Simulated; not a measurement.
Total energies of (ClGaNMe)3 ring (C₃H₉Cl₃Ga₃N₃) from the program at r2SCAN0-D4/def2-TZVP, gas phase (1 Eh = 27.2114 eV = 2625.5 kJ/mol). The reference geometry is relaxed at PBE-D4/def2-SVP.

```tsv
state	geometry	energy (Eh)
charge 0 singlet	reference	-7439.20339
charge 1 doublet	reference	-7438.88446
charge -1 doublet	reference	-7439.21256
free Ga atom (doublet)	–	-1924.76497
free Cl atom (doublet)	–	-460.11632
free N atom (quartet)	–	-54.58144
free C atom (triplet)	–	-37.83406
free H atom (doublet)	–	-0.49987
```

Single mean-field runs in def2-TZVP are fitted with def2-universal-jkfit.

(1) Work out the vertical ionisation energy to the doublet.

(2) Work out the vertical electron affinity, to the doublet.

(3) Give the fundamental gap IE − EA, the Mulliken electronegativity (IE + EA)/2 and the hardness (IE − EA)/2.

(4) What is the binding energy per atom against free atoms?

(1) E(charge 1 doublet) − E(charge 0 singlet) = -7438.88446 − (-7439.20339) = 0.31893 Eh = 8.68 eV. For comparison, −ε of the highest occupied level is 7.40 eV at this level, 1.28 eV less.

(2) E(charge 0 singlet) − E(charge -1 doublet) = -7439.20339 − (-7439.21256) = 0.00917 Eh = 0.25 eV. The basis lacks diffuse functions, which makes affinities too small.

(3) From the values in Eh: IE − EA = 0.31893 − 0.00917 = 0.30976 Eh = 8.43 eV; (IE + EA)/2 = 4.46 eV; (IE − EA)/2 = 4.21 eV. The HOMO–LUMO gap of the same run is 5.95 eV, 2.48 eV smaller than the fundamental gap.

(4) Atoms: 3 × (-1924.76497) + 3 × (-460.11632) + 3 × (-54.58144) + 3 × (-37.83406) + 9 × (-0.49987) = -7436.38920 Eh. Binding: -7436.38920 − (-7439.20339) = 2.81419 Eh = 76.58 eV, or 3.65 eV for each of 21 atoms (no zero-point energy, no counterpoise term).

At r2SCAN0-D4/def2-TZVP the highest occupied level of the charge -1 doublet lies above zero (up to 0.97 eV). Energy differences disagree on whether the electron is bound (positive means bound): 0.25 eV (vertical, to the charge 0 singlet, at r2SCAN0-D4/def2-TZVP), but -0.05 eV at LC-ωPBE (ω = 0.20 bohr⁻¹)/def2-SVP.

Time and hardware: 3 timed runs behind this (r2SCAN0-D4/def2-TZVP single point; inputs of 21 atoms) took 9 to 37 s of wall time each, on one NVIDIA H100 GPU, with 2 threads of AMD EPYC 7R13. Launch command: `dft run in.yaml --threads 2 --pin off --events-out ev --progress --plain --max-ram 32768MiB --backend cuda --devices 0, --max-vram 18GiB`. The hosts and some GPUs were shared, and the program was a development build.
